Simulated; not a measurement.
HCu (SMILES [CuH]), singlet, at a GFN2-xTB geometry (such geometries of metal compounds can be far from the true shape), with bond 2-1 at 1.5 times its length.

Input for the program:
Input:
```yaml
crystal:
  periodic: [false, false, false]
  atoms:
    - {symbol: Cu, position_ang: [-0.00000000, -0.00000000, -0.04747396]}
    - {symbol: H, position_ang: [0.00000000, 0.00000000, 2.08885432]}
basis:
  gaussian:
    orbitals: def2-SVP
hamiltonian:
  xc: hf
```

**Question.** What total energy does HF/def2-SVP give?

**Answer.** -1639.2082 Eh

**Question.** Predict the number of basis functions from HF/def2-SVP.

**Answer.** 36
